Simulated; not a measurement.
Consider the ligand exchange at the In–C bond: `C#[C][In]([F])[F]` + `CC(C)(C)N` → `CC(C)(C)[NH][In]([F])[F]` + `C#C`.

Gas-phase electronic energies from the program, PBE0-D4/def2-TZVP geometries. CCSD(T)/CBS is the MP2 limit (def2-TZVPP, def2-QZVPP) plus CCSD(T) − MP2 in def2-TZVPP, frozen cores. This one scheme is used for every species. DFT in def2-TZVPP. def2 core potentials past Kr. For In outer-core shells are correlated without core-valence functions, which leaves a few kJ/mol of doubt a bond. Each species was taken in one conformer, which may not be the lowest.

CCSD(T)/CBS gives +0.04 eV.

**Question.** Another level gave +0.20 eV. Which?
A. LC-ωPBE/def2-TZVPP
B. revPBE-D4/def2-TZVPP
C. B2PLYP/def2-TZVPP
D. LDA (SPW92)/def2-TZVPP

**Answer.** A. LC-ωPBE 0.20, LDA (SPW92) 0.00, B2PLYP 0.13, revPBE-D4 0.05 eV.

Largest T1 diagnostic among the species: 0.017.

From PBE to PBE0 (25 % exact exchange), in def2-TZVPP and without D4, ΔE moves by +0.07 eV. Leaving LDA and LC-ωPBE aside and taking each functional with its dispersion term where it has one, the values, not all of them listed here, spread over 0.19 eV, from BLYP-D4 to PBE-QIDH. LDA lies −0.11 eV from PBE without D4.

CCSD(T)/CBS has its own doubt, a few kJ/mol and more with outer-core shells, so smaller differences from it don't rank the levels.

Wall-clock times of runs on species here (4 to 18 atoms): revPBE-D4/def2-TZVPP single point (4 runs), 0.3 to 3.2 s each on 2 to 4 threads, plus one NVIDIA H100 GPU for one of the runs; PBE0-D4/def2-TZVP vibrational analysis (3 runs), 6 s to 5.1 min each on 2 to 4 threads. The processor was Arm Neoverse V1 (where recorded). Some hosts and some GPUs were shared, so the times are rough. The program was a development build.
